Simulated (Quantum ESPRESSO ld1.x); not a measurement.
Np21+, configuration [Xe] 4f14 5d4. Calculated with ld1.x of Quantum ESPRESSO 7.5: Dirac Kohn-Sham, LDA (Slater exchange, Perdew-Zunger correlation), spin-unpolarised, spherical densities, point nucleus; open shells are shared between the two j in proportion to 2j + 1.

Spin-orbit splittings of the eigenvalues, e(l+1/2) - e(l-1/2), with zeta = 2 splitting/(2l+1) and mean radii in bohr:

shell  occ.  splitting (eV)  zeta (eV)  <r> j=l-1/2  <r> j=l+1/2
2p        6            4039       2692      0.04494      0.05531
3p        6           934.2      622.8       0.1359       0.1545
3d       10           188.6      75.43       0.1331       0.1386
4p        6           247.1      164.7       0.3116       0.3480
4d       10               ?          ?       0.3435       0.3542
4f       14           12.14      3.468       0.3400       0.3452
5p        6           67.46      44.97       0.6486       0.7112
5d        4           11.65      4.661       0.7565       0.7740

Estimate the 4d splitting.

Answer. 45.54 eV (zeta = 18.22 eV).

Time and hardware: the run behind this took 1.5 s of wall time on one thread (processor not recorded).
